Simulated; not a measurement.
The numbers below are computed, except where a source is named.
All-electron atom: Ra79+ in [He] 2s2 2p5 (the NIST ground configuration).

Level of theory: scalar-relativistic Kohn-Sham, BLYP, spin-polarised, spherical densities, finite nucleus; open shells are filled with parallel spins first (spin-orbit coupling, left out, can overturn this in heavy ions); Fermi nuclear charge, rms radius 5.7211 fm (a radial shooting solver on a logarithmic mesh with Libxc functionals).

Energy parts (eV):
part                      energy
total                 -420558.39
kinetic                513894.07
electron-nucleus      -952958.70
Hartree                 22779.43
exchange-correlation    -4273.19

Orbitals (lengths in bohr, moments of r in powers of bohr):
| orbital | occ. | eigenvalue (eV) | <r^2> | <1/r> |
|---|---|---|---|---|
| 1s up | 1 | -112563.4 | 0.0002955 | 113.6 |
| 1s down | 1 | -112544.8 | 0.0002954 | 113.6 |
| 2s up | 1 | -26952.42 | 0.004286 | 27.26 |
| 2s down | 1 | -26922.50 | 0.004290 | 27.24 |
| 2p up | 3 | -24017.03 | 0.003696 | 23.28 |
| 2p down | 2 | -23982.88 | 0.003701 | 23.27 |

The highest occupied level is 2p down at -23983 eV. The density falls to 0.001 e/bohr^3 at r = 0.26 bohr. The spin density at the nucleus is -255.3 e/bohr^3 (1s -602.4, 2s 347.1). Summed over all electrons, <r^2> = 0.02766 bohr^2, which gives a Langevin (diamagnetic) susceptibility term of -0.0219 x 10^-6 cm^3/mol.

Time and hardware: the calculation behind this took 0.09 s on one thread (processor not recorded).
